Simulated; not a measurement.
Program: an electronic-structure code.

Input file:

```yaml
crystal:
  periodic: [false, false, false]
  atoms:
    - { symbol: B, position_ang: [-0.119853, 0.096169, 0.042079] }
    - { symbol: H, position_ang: [-0.429971, -0.984571, 0.544765] }
    - { symbol: O, position_ang: [1.332271, 0.421099, 0.12624] }
    - { symbol: H, position_ang: [1.839652, -0.341145, 0.453577] }
    - { symbol: H, position_ang: [-0.633048, 0.37345, -1.034194] }
    - { symbol: O, position_ang: [-0.523777, 1.269316, 1.07093] }
    - { symbol: Si, position_ang: [1.014167, 1.856394, 1.772626] }
    - { symbol: H, position_ang: [1.822512, 0.88956, 2.589121] }
    - { symbol: H, position_ang: [1.785027, 2.818365, 0.929738] }
    - { symbol: H, position_ang: [0.325034, 2.713572, 2.821349] }
    - { symbol: H, position_ang: [-1.366413, 1.298891, 1.558269] }
basis:
  gaussian: { orbitals: def2-SVP }
hamiltonian:
  xc: pbe
  dispersion: d4
neb:
  order_check: false
  images: 7
  f_tol: 0.2
  max_iterations: 8
  final_atoms:
    - { symbol: B, position_ang: [0.54808966, 0.56684064, -0.34841045] }
    - { symbol: H, position_ang: [-2.07732348, -0.43430172, 2.39340342] }
    - { symbol: O, position_ang: [1.8639827, 0.18738843, -0.33219358] }
    - { symbol: H, position_ang: [2.08699451, -0.40245705, -1.07312617] }
    - { symbol: H, position_ang: [-0.22897491, 0.19287349, -1.21200819] }
    - { symbol: O, position_ang: [0.0894243, 1.3937803, 0.63748181] }
    - { symbol: Si, position_ang: [0.9448896, 2.07032868, 1.94178675] }
    - { symbol: H, position_ang: [1.46125708, 0.98969621, 2.85087524] }
    - { symbol: H, position_ang: [2.08632909, 2.91456565, 1.44610075] }
    - { symbol: H, position_ang: [-0.04024114, 2.92948577, 2.67725235] }
  initial_path: idpp
```

Command:

```bash
$ dft run input.yaml --threads 2 --pin off --max-ram 3072MiB --backend cpu --events-out ev --progress --plain --runs-dir out
```

**Question.** What happens when this is run?

**Answer.** The input was rejected before any iteration.

```
Error: invalid value for `neb.final_atoms`: lists 10 atoms but crystal.atoms has 11 — the final endpoint must contain the same atoms in the same order
```

Time and hardware: the PBE-D4/def2-SVP path search behind this (11 atoms in its input) lasted 0.03 s of wall time on 2 threads of AMD EPYC 9B14 (Zen 4). The host was shared with other jobs. The program was a development build.
